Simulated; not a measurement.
Reaction (ligand exchange at a Ge–C bond): `C/C(F)=[CH]/[GeH3]` + `O[AsH2]` → `O[AsH][GeH3]` + `C=C(C)F`

Program: an electronic-structure code. Geometries: PBE0-D4/def2-TZVP. ΔE: electronic, gas phase. CCSD(T)/CBS is the MP2 limit (def2-TZVPP, def2-QZVPP) plus CCSD(T) − MP2 in def2-TZVPP, frozen cores. DFT in def2-TZVPP. For As, Ge outer-core shells are correlated without core-valence functions, which leaves a few kJ/mol of doubt a bond. Scalar relativity is left out up to krypton. Each species was taken in one conformer, which may not be the lowest.

CCSD(T)/CBS gives -38.4 kJ/mol.

Question: Another level gave -44.3 kJ/mol. Which?
A. r2SCAN/def2-TZVPP
B. PBE/def2-TZVPP
C. PBE-QIDH/def2-TZVPP
D. SCS-MP2/def2-TZVPP

Answer: A. r2SCAN -44.3, SCS-MP2/def2-TZVPP -33.4, PBE-QIDH -39.8, PBE -48.7 kJ/mol.

Question: What do rigid-rotor, harmonic-oscillator terms from PBE0-D4/def2-TZVP frequencies (298.15 K, 1 bar) make of the CCSD(T)/CBS value? (Best estimate.)

Answer: the program gave: ΔZPE = +6.0 kJ/mol, ΔH = -32.5 kJ/mol, ΔS = 0 J/(mol·K), ΔG = -32.5 kJ/mol. Modes under 50 cm⁻¹ make the entropy rough.

Largest T1 diagnostic among the species: 0.012.

Leaving LDA and LC-ωPBE aside and taking each functional with its dispersion term where it has one, the values, not all of them listed here, spread over 10.3 kJ/mol, from PBE-D4 to B97M-V. LDA lies +4.2 kJ/mol from PBE without D4. In def2-TZVPP, CCSD(T) changes the Hartree–Fock value by +3.2 kJ/mol (the triples alone add +0.5 kJ/mol) and MP2 changes it by +4.1 kJ/mol. From BLYP to BHLYP (50 % exact exchange), in def2-TZVPP and without D4, ΔE moves by +5.6 kJ/mol.

CCSD(T)/CBS has its own doubt, a few kJ/mol and more with outer-core shells, so smaller differences from it don't rank the levels.

Wall times of runs on species here (5 to 12 atoms): PBE-D4/def2-TZVPP single point (4 runs), 1.1 to 3.1 s each; LC-wPBE/def2-TZVPP single point (4 runs), 1.1 to 3.3 s each; B97M-V/def2-TZVPP single point (4 runs), 3.9 to 12 s each; MP2/def2-QZVPP single point (4 runs), 6.5 to 35 s each; CCSD(T)/def2-TZVPP single point (4 runs), 9 s to 6.5 min each; PBE0-D4/def2-TZVP vibrational analysis (4 runs), 28 s to 3.8 min each. They ran on 2 to 4 threads of Arm Neoverse V1 (where recorded). Some hosts were shared with other jobs. The program was a development build.
